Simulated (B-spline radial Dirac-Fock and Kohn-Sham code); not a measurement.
Calculated with an atomic code on a B-spline grid, using Dirac-Fock orbitals of the configuration average with a finite nucleus.

Question: This computed X-ray form factor belongs to an atom or ion in its tabulated ground configuration. Which?

```
sin θ/λ (Å⁻¹)     f₀
         0.05  6.000
          0.6  5.970
          0.7  5.959
          1.1  5.899
          1.4  5.838
          2.5  5.507
          3.5  5.093
            4  4.860
            5  4.370
```

Answer: Es⁹³⁺, with 6 electrons in [He] 2s2 2p2. f₀ tends to the number of electrons as s goes to zero, which the first rows give only roughly, and the rate of fall reflects the nuclear charge, 99.

Question: This computed X-ray form factor belongs to an atom or ion in its tabulated ground configuration. Which?

```
sin θ/λ (Å⁻¹)      f₀
         0.08  14.986
         0.13  14.963
         0.19  14.921
         0.55  14.362
         1.26  12.146
         1.91   9.787
         2.36   8.400
         2.91   7.106
         3.58   6.000
```

Answer: Er⁵³⁺, with 15 electrons in [Ne] 3s2 3p3. f₀ tends to the number of electrons as s goes to zero, which the first rows give only roughly, and the rate of fall reflects the nuclear charge, 68.

Question: This computed X-ray form factor belongs to an atom or ion in its tabulated ground configuration. Which?

| sin θ/λ (Å⁻¹) | f₀ |
| --- | --- |
| 0.2 | 56.508 |
| 0.5 | 38.681 |
| 0.6 | 34.354 |
| 0.7 | 30.687 |
| 1.1 | 20.777 |
| 1.2 | 19.262 |
| 1.6 | 15.330 |
| 2.5 | 9.641 |
| 4 | 5.172 |

Answer: Er⁴⁺, with 64 electrons in [Xe] 4f10. f₀ tends to the number of electrons as s goes to zero, which the first rows give only roughly, and the rate of fall reflects the nuclear charge, 68.

Question: This computed X-ray form factor belongs to an atom or ion in its tabulated ground configuration. Which?

```csv
sin θ/λ (Å⁻¹),f₀
0.1,38.901
0.2,38.608
0.3,38.127
0.35,37.821
0.45,37.084
0.6,35.705
1,30.965
2,19.569
3,13.555
```

Answer: Cf⁵⁹⁺, with 39 electrons in [Kr] 4d3. f₀ tends to the number of electrons as s goes to zero, which the first rows give only roughly, and the rate of fall reflects the nuclear charge, 98.
